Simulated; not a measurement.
I III, configuration [Kr] 4d10 5s2 5p3 (the NIST ground configuration).

Method: scalar-relativistic Kohn-Sham, PBEsol, spin-unpolarised, spherical densities, finite nucleus; Fermi nuclear charge, rms radius 4.75 fm; computed with a radial shooting solver on a logarithmic mesh with Libxc functionals.

Energy parts (hartree):
part                        energy
total                  -7112.05264
kinetic                 7464.24126
electron-nucleus      -17173.80116
Hartree                 2774.88736
exchange-correlation    -177.38010

Orbitals (lengths in bohr, moments of r in powers of bohr; <r^-3> diverges for s and p1/2):
orbital  occ.  eigenvalue (hartree)      <r^4>   <1/r>      <r>  <r^-3>
1s          2             -1212.241  2.645e-06   56.81  0.02723       -
2s          2             -187.9485  0.0004508   13.02   0.1172       -
2p          6             -168.8051  0.0003258   12.45   0.1025    5769
3s          2             -38.52760    0.01937   4.665   0.3143       -
3p          6             -32.32349    0.02034   4.436   0.3123    1102
3d         10             -23.02267    0.01776   4.199   0.2887   151.9
4s          2              -7.37715     0.5634   1.888   0.7399       -
4p          6              -5.43103     0.7775   1.729   0.7918   216.0
4d         10              -2.59212      1.667   1.444   0.9188   22.45
5s          2              -1.32589      22.99  0.6961    1.873       -
5p          3              -0.90143      45.58  0.5843    2.203   25.69

The highest occupied level is 5p at -24.529 eV. Summed over all electrons, <r^2> = 41.72 bohr^2, which gives a Langevin (diamagnetic) susceptibility term of -33 x 10^-6 cm^3/mol. The density falls to 0.001 e/bohr^3 at r = 3.90 bohr.

Run time: the run behind this took 0.16 s on one thread (processor not recorded).
